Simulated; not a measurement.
Consider the ligand exchange at the Si–C bond: `C[SiH2]OCN` + NH₃ → `NCO[SiH2]N` + CH₄.

Calculated with an electronic-structure code (gas phase, PBE0-D4/def2-TZVP geometries, no zero-point term in ΔE). CCSD(T)/CBS is the MP2 limit (def2-TZVPP, def2-QZVPP) plus CCSD(T) − MP2 in def2-TZVPP, frozen cores. This one scheme is used for every species. Functionals use def2-TZVPP. Each species was taken in one conformer, which may not be the lowest.

| level | ΔE (kJ/mol) | difference from CCSD(T)/CBS |
| --- | --- | --- |
| LDA (SPW92) | -80.3 | 0.6 |
| revPBE-D4 | -75.3 | 5.6 |
| r2SCAN-D4 | -82.9 | -2.0 |
| B97M-V | -82.3 | -1.4 |
| PBE0-D4 | -78.2 | 2.7 |
| BHLYP-D4 | -87.1 | -6.2 |
| CAM-B3LYP-D4 | -86.8 | -5.9 |
| B2PLYP | -86.2 | -5.3 |
| PBE-QIDH | -82.4 | -1.5 |
| revPBE | -76.4 | 4.5 |
| BHLYP | -88.8 | -7.9 |
| LC-ωPBE | -82.3 | -1.4 |
| HF/def2-SVP | -94.9 | -14.0 |
| MP2/def2-SVP | -90.6 | -9.7 |
| CCSD/def2-SVP | -88.5 | -7.6 |
| CCSD(T)/def2-SVP | -87.8 | -6.9 |
| CCSD(T)/CBS | -80.9 | 0 |

Largest T1 diagnostic among the species: 0.011.

At CCSD(T), def2-SVP lies −6.9 kJ/mol from the extrapolated value and def2-TZVPP −1.2 kJ/mol. From BLYP to BHLYP (50 % exact exchange), in def2-TZVPP and without D4, ΔE moves by −4.3 kJ/mol.

CCSD(T)/CBS has its own doubt, a few kJ/mol and more with outer-core shells, so smaller differences from it don't rank the levels.

Wall-clock times of runs on species here (4 to 14 atoms): revPBE-D4/def2-TZVPP single point (4 runs), 0.25 to 2 s each; CCSD(T)/def2-TZVPP single point (4 runs), 0.55 s to 3.9 min each. They ran on 2 to 4 threads of various AMD EPYC, Arm Neoverse and Intel Xeon processors (where recorded). Some hosts were shared, so the times are rough. The program was a development build.
